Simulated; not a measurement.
`[SeH][SiH]1[NH][AlH]1` + dimethylamine → `CNC[SeH]` + `[NH]1[AlH][SiH2]1`  (formal exchange of groups at the Se–Si bond)

Calculated with an electronic-structure code (gas phase, PBE0-D4/def2-TZVP geometries, no zero-point term in ΔE). CCSD(T)/CBS adds triple-zeta CCSD(T) − MP2 to the extrapolated MP2 energy (def2 sets, frozen cores). For Se outer-core shells are correlated without core-valence functions, which leaves a few kJ/mol of doubt a bond. Scalar relativity is left out up to krypton. One conformer a species, not always the lowest.

```csv
species,CCSD(T)/CBS(def2) energy (Eh)
`[SeH][SiH]1[NH][AlH]1`,-2988.93987
`CNC`,-135.00321
`CNC[SeH]`,-2535.70216
`[NH]1[AlH][SiH2]1`,-588.19433
```

(1) Work out ΔE.

Largest T1 diagnostic among the species: 0.015.

Answers

(1) ΔE = (-2535.70216) + (-588.19433) − (-2988.93987) − (-135.00321) = 0.04659 Eh = +1.27 eV.

Wall times of runs on species here: PBE0-D4/def2-TZVP vibrational analysis (3 runs), 59 to 88 s each. They ran on 2 to 4 threads of Arm Neoverse V1 or Arm Neoverse V2 (where recorded). Some shared hosts; development build.
